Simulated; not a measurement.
Input for the program: SC-NEVPT2 on CASSCF(6,4)/cc-pVDZ on FGaH4O (SMILES O.[F][GaH2]), a point of a bond scan (R = 4.902 Å).

Input:
```yaml
crystal:
  periodic: [false, false, false]
  atoms:
    - {symbol: Ga, position_ang: [0.35456496, -0.41925866, -0.04569609]}
    - {symbol: H, position_ang: [0.62777610, -1.19264869, 1.27827245]}
    - {symbol: H, position_ang: [1.26663665, -0.18702205, -1.29555498]}
    - {symbol: F, position_ang: [-4.42068955, -0.05193476, -1.09063332]}
    - {symbol: O, position_ang: [0.03842161, 1.62799176, 0.61154418]}
    - {symbol: H, position_ang: [-0.90847460, 1.59971507, 0.38587673]}
    - {symbol: H, position_ang: [0.44160570, 2.30195500, 0.05002015]}
basis:
  gaussian:
    orbitals: cc-pVDZ
    pivot_positions_ang: [[0.35456496, -0.41925866, -0.04569609], [0.62777610, -1.19264869, 1.27827245], [1.26663665, -0.18702205, -1.29555498], [-4.42068955, -0.05193476, -1.09063332], [0.03842161, 1.62799176, 0.61154418], [-0.90847460, 1.59971507, 0.38587673], [0.44160570, 2.30195500, 0.05002015]]
magnetization: {spin_polarized: false}
correlation: {method: sc_nevpt2, electrons: outside_noble_gas, active_space: {window: {electrons: 6, orbitals: 4}}}
output: {orbitals: {seedname: ./end}}
```

The log:

```
WARN dft: RAYON_NUM_THREADS=1 ignored (pool sized by the plan → 1); use --threads N
Functional definition: HF
integrals: 0.02 GiB planned
841 factors; integrals over basis functions are off by at most 4.9e-4 eV
mean field: 0.20 GiB planned
mean field evaluation 1: about -57130.0495 eV, gradient 4.7e1 eV
mean field evaluation 2: about -57130.0691 eV, gradient 4.7e1 eV
mean field evaluation 4: about -57132.7245 eV, gradient 2.6e1 eV
mean field evaluation 8: about -57133.9025 eV, gradient 7.3e-1 eV
mean field evaluation 16: about -57133.9644 eV, gradient 1.4e-3 eV
mean field -57133.96440361 eV, -2099.6344650405 hartree, gradient 1.4e-6 eV, S^2 0.000000; 0 other end points of the search recorded, 0 dependent functions left out; unrestricted orbitals would lower it
reference -57133.96440361 eV, -2099.6344650405 hartree; 26, 26 occupied and 49, 49 virtual orbitals, 841 factors
configuration interaction: 0.15 GiB planned
configuration interaction: 0.00 GiB planned
state -57136.72953748 eV, -2099.7360818360 hartree
state -57136.72953748 eV, -2099.7360818360 hartree; corrected -57147.77418324 eV, -2100.1419650814 hartree
WARN: 2 active orbitals are nearly empty or full. The corrections depend on them more than the energy does, and are more stable in an active space without them
Total energy: -57147.77418324 eV, -2100.1419650814 hartree
```

The calculation finished and met its thresholds.

Warnings raised: idle orbitals.

Cost: very roughly 12 core-seconds.
